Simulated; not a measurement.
Values are calculated unless marked as measured or tabulated.
All-electron atom: Mn8+ in [Ne] 3s2 3p5. Level of theory: non-relativistic Kohn-Sham, PBEsol, spin-polarised, spherical densities, point nucleus; open shells are filled with parallel spins first (a radial shooting solver on a logarithmic mesh with Libxc functionals).

Normalised radial functions P(r) = r R(r), r in bohr:

| r | 3p down |
|---|---|
| 0.004009 | 0.0031 |
| 0.005016 | 0.0047 |
| 0.006326 | 0.0074 |
| 0.007978 | 0.0115 |
| 0.009981 | 0.0176 |
| 0.01259 | 0.0270 |
| 0.01575 | 0.0407 |
| 0.01986 | 0.0615 |
| 0.02504 | 0.0917 |
| 0.03133 | 0.1328 |
| 0.03951 | 0.1908 |
| 0.04943 | 0.2643 |
| 0.06234 | 0.3583 |
| 0.07862 | 0.4656 |
| 0.09836 | 0.5690 |
| 0.124 | 0.6513 |
| 0.1552 | 0.6719 |
| 0.1957 | 0.5893 |
| 0.2468 | 0.3651 |
| 0.3088 | 0.0101 |
| 0.3894 | -0.4512 |
| 0.4872 | -0.8833 |
| 0.6144 | -1.1788 |
| 0.7748 | -1.2122 |
| 0.9694 | -0.9957 |
| 1.222 | -0.6355 |
| 1.529 | -0.3150 |
| 1.929 | -0.1093 |
| 2.432 | -0.0249 |

3p down: eigenvalue -208.32 eV, 1 radial node at r = 0.310 bohr, <r> = 0.796 bohr, 90 % of the charge inside 1.19 bohr.

Run time: the calculation behind this took 5.2 s (wall time) on one thread (processor not recorded).
